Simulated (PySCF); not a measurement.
**What moves σ(F)?**

GIAO PBE0/pcSseg-1 on GFN2-xTB geometries (PySCF 2.14, gas phase, non-relativistic):

```tsv
SMILES	Hirshfeld charge (e) of F	σ(F) (ppm)
CC(=O)[SiH2]O[SiH2][SiH2]F	-0.240	399.2
F[SiH2][SiH2]O[SiH2]C[SiH3]	-0.223	435.2
C#C[SiH2]O[SiH2][SiH2]F	-0.221	438.9
F[SiH2][SiH2]O[SiH3]	-0.222	437.1
O=C[SiH2]O[SiH2][SiH2]F	-0.236	405.5
C=C[SiH2]O[SiH2][SiH2]F	-0.221	436.1
C[SiH2]O[SiH2][SiH2]F	-0.223	437.3
```

(1) Fit σ(F) as a line in the Hirshfeld charge of F. How well does it hold?

(2) A further member, `CC[SiH2]O[SiH2][SiH2]F`, has x = -0.223. What does the line predict, and what does the calculation give?

## Answers

(1) σ = 910.1 + 2132.0 x, with x in e; correlation +0.99, rms deviation 1.6 ppm, largest 2.8 ppm at `C=C[SiH2]O[SiH2][SiH2]F`. A charge says how many electrons sit at the atom, not how easily they circulate, so such a line holds only within like compounds.

(2) The line gives 434.7 ppm; the calculation 437.2 ppm, a difference of 2.5 ppm, outside the usual scatter of the fit.

Run times: 8 timed runs behind this (PBE0/pcSseg-1 NMR shielding; inputs of 12 to 18 atoms) took 22 to 86 s of wall time each (median 42 s), on one thread of Arm Neoverse N1 or Arm Neoverse V1. The hosts were shared, so the times are rough.
